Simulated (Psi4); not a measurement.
Psi4 was given this input:
```
memory 2 GB

molecule mol {
-1 1
  O     1.084269   -0.211408   -0.000159
  N     0.004207    0.460245    0.011522
  O    -1.087950   -0.191307   -0.009923
}

set basis 6-31g**
set reference rks

energy('blyp')
print_variables()
```

What does this run give for the nuclear repulsion energy, total energy, number of basis functions?


```
Property                            Value
-------------------------  --------------
nuclear repulsion energy       62.1874 Eh
total energy               -205.102239 Ha
number of basis functions              45
```

A gas-phase anion may not be bound at this level; its values then depend on the basis.
